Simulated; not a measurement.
Two isomers of CH7NOSi2: A = `C=N[SiH2][SiH2]O`, B = `N=C([SiH3])O[SiH3]`.

Calculated with an electronic-structure code (gas phase, PBE0-D4/def2-TZVP geometries, no zero-point term in ΔE). CCSD(T)/CBS adds triple-zeta CCSD(T) − MP2 to the extrapolated MP2 energy (def2 sets, frozen cores). Functionals use def2-TZVPP. B3LYP here is the variant with VWN-RPA as its local correlation; programs differ in this. Each species was taken in one conformer, which may not be the lowest.

Task: Which is lower in electronic energy at CCSD(T)/CBS, and by how much? (Best estimate.)

Result: the program gave: A, by 43.9 kJ/mol.

Task: Give E(B) − E(A) in kJ/mol with PBE0-D4, B3LYP-D4, PBE-D4, CCSD(T)/def2-TZVPP, HF/def2-TZVPP, B2PLYP, r2SCAN-D4. (Best estimate.)

Result: the program gave: PBE0-D4 43.3, B3LYP-D4 39.6, PBE-D4 41.3, CCSD(T)/def2-TZVPP 39.2, HF/def2-TZVPP 37.4, B2PLYP 38.9, r2SCAN-D4 37.9. None reverses the order clearly.

Largest T1 diagnostic: 0.014.

Wall-clock times of runs on species here (12 atoms): PBE-D4/def2-TZVPP single point (2 runs), 2.9 s each; CCSD(T)/def2-TZVPP single point (2 runs), 3.3 to 3.4 min each. They ran on 4 threads of Arm Neoverse V1. The hosts were shared, and the program was a development build.
